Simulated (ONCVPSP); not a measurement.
## Hardness and transferability of assorted potentials

Generated with ld1.x 7.5 (TM, RRKJ, ultrasoft, PAW), atompaw 4.2 or ONCVPSP 4.0.1. The cutoff is in Ry: for ld1.x and atompaw files where the sum of valence levels is converged to 10 mRy in a Bessel basis, for ONCV files where the hardest occupied wave has 1 mHa per electron of residual kinetic energy. The error is the largest all-electron minus pseudo excitation energy over each file’s own test configurations (ionisations up to +4, promotions, holes and added fractions of an electron), all of which were solved. The labels leave out finer settings (local radius, basis sizes, second energies), which also bear on the numbers. Spin-polarised tests are not counted. The rows are a selection from randomly drawn settings: files with unsolved tests, undetermined cutoffs or missed reference levels are left out.

A true bound ghost makes a file unfit for plane-wave use even where its test errors are small: the radial tests pick states by their node count and pass the ghost by.

```tsv
element	potential	cutoff (Ry)	largest error (meV)	bound ghosts
H	ONCV, LDA (Perdew-Wang 92), scalar-relativistic, rc 0.80/0.85 (sp), local s, core correction no, reference 1s0.75, qcut 8.9/9.1, projectors 0/1	57	0.0	none
N	ONCV, PBE, scalar-relativistic, rc 0.75/1.85/1.90 (spd), local s, core correction no, reference 2s2 2p3, qcut 9.2/7.1/6, projectors 0/1/2	59	+1336	none
Rb	ONCV, PBE, scalar-relativistic, rc 2.25/2.35/2.25 (spd), local smoothed, core correction yes, reference 4s2 4p6 5p1, qcut 6.7/7.4/4, projectors 2/2/2	24	+1.1	none
Mo	ONCV, PBEsol, scalar-relativistic, rc 1.70/1.65/1.50 (spd), local smoothed, core correction no, reference 4s2 4p6 4d5 5s1, qcut 9.1/7/6, projectors 3/1/1	48	+7.7	none
Rh	ONCV, LDA (Perdew-Wang 92), scalar-relativistic, rc 1.50/1.40/2.20 (spd), local smoothed, core correction yes, reference 4s2 4p6 4d8.5 5s0.5, qcut 8.2/9.2/6.9, projectors 2/2/3	59	+38	none
Pt	ONCV, PBEsol, fully relativistic, rc 1.55/1.55/1.85 (spd), local smoothed, core correction yes, reference 5s2 5p6 5d9 6s0.75, qcut 6.2/7.7/9.6, projectors 2/2/1	43	-465	none
Np	ONCV, PBE, scalar-relativistic, rc 2.05/1.70/1.45/1.20 (spdf), local smoothed, core correction yes, reference 5d10 5f4 6s2 6p6 6d1 7s1, qcut 5.8/5.8/12.8/8.4, projectors 2/1/2/1	343	-40	s, p
```

Task: Fill in the row for Sb: ONCV, PBEsol, scalar-relativistic, rc 1.50/1.50/1.50 (spd), local s, core correction no, reference 4p6 4d10 5s2 5p3, qcut 3.6/11.4/12.4, projectors 0/2/2.

Result: cutoff 113 Ry, largest error +8.2 meV, bound ghosts: none.

Task: Fill in the row for Nb: ONCV, LDA (Perdew-Zunger), scalar-relativistic, rc 2.80/3.05/2.00 (spd), local smoothed, core correction no, reference 4d4 5s1, qcut 1.8/3.2/4.1, projectors 2/2/2.

Result: cutoff 74 Ry, largest error +133 meV, bound ghosts: none.

Task: Fill in the row for Au: ONCV, Wu-Cohen, scalar-relativistic, rc 1.45/1.70/1.40 (spd), local d, core correction no, reference 5s2 5p6 5d10, qcut 9/8.6/6, projectors 3/3/0.

Result: cutoff 59 Ry, largest error -10 meV, bound ghosts: none.

Cost: 10 timed runs behind this took 0.8 to 9.1 s of wall time each (median 3.8 s), on one thread (processor not recorded).
